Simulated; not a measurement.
`CC[SiH](Cl)O[SiH3]` → `CCCl` + `[SiH]O[SiH3]` at 500 K and 1 bar (silylene formation by 1,1-elimination).

Calculated with an electronic-structure code (gas phase, PBE0-D4/def2-TZVP geometries, no zero-point term in ΔE). CBS: MP2 limit from def2 TZ/QZ plus the TZ coupled-cluster correction, frozen cores. One conformer a species, not always the lowest.

```
             species  CCSD(T)/CBS energy (Eh)  H − E (kJ/mol)  S (J/(mol·K))
`CC[SiH](Cl)O[SiH3]`              -1194.79013           343.9          521.8
              `CCCl`               -538.89655           203.1          312.5
      `[SiH]O[SiH3]`               -655.75389           130.1          352.5
```

H − E and S are ideal-gas, rigid-rotor, harmonic terms from PBE0-D4/def2-TZVP, for one conformer and one mirror image of each species. 1 Eh = 2625.50 kJ/mol, R = 8.31446 J/(mol·K).

Task: By hand: ΔE, ΔH, ΔS and ΔG.

Result: ΔE = (-538.89655) + (-655.75389) − (-1194.79013) = 0.13969 Eh = 366.8 kJ/mol. Δ(H − E) = 203.1 + 130.1 − 343.9 = -10.7, so ΔH = 356.1 kJ/mol. ΔS = 312.5 + 352.5 − 521.8 = 143.2 J/(mol·K). ΔG = 356.1 − 500 × (143.2)/1000 = 284.5 kJ/mol.

Task: By hand: the equilibrium constant, and the temperature at which ΔG would vanish if ΔH and ΔS stayed fixed.

Result: log₁₀ K = −ΔG/(RT ln 10) = -29.7. ΔG = 0 at ΔH/ΔS = 2487 K.

The number of gas molecules changes by +1, which sets the sign of ΔS. A doubt of 5 kJ/mol in ΔE shifts log₁₀ K by 0.5 here. Other conformers and mirror images would add mixing entropy, several J/(mol·K) or more a flexible species. Modes under 60 cm⁻¹, often nearly free rotors, make the harmonic entropy too high. These are equilibria of isolated gas molecules and say nothing of rates. Largest T1 diagnostic: 0.014 (customary marks: 0.02 for closed shells, 0.045 for open ones).

Wall-clock times of runs on species here (7 to 15 atoms): PBE0-D4/def2-TZVP relaxation (3 runs), 12 s to 3 min each on 2 threads, plus one NVIDIA H100 GPU for one of the runs; PBE0-D4/def2-TZVP vibrational analysis (3 runs), 63 s to 5.3 min each on 2 threads, plus one NVIDIA H100 GPU for one of the runs. The processor was Arm Neoverse V1 (where recorded). Some hosts and some GPUs were shared, so the times are rough. The program was a development build.
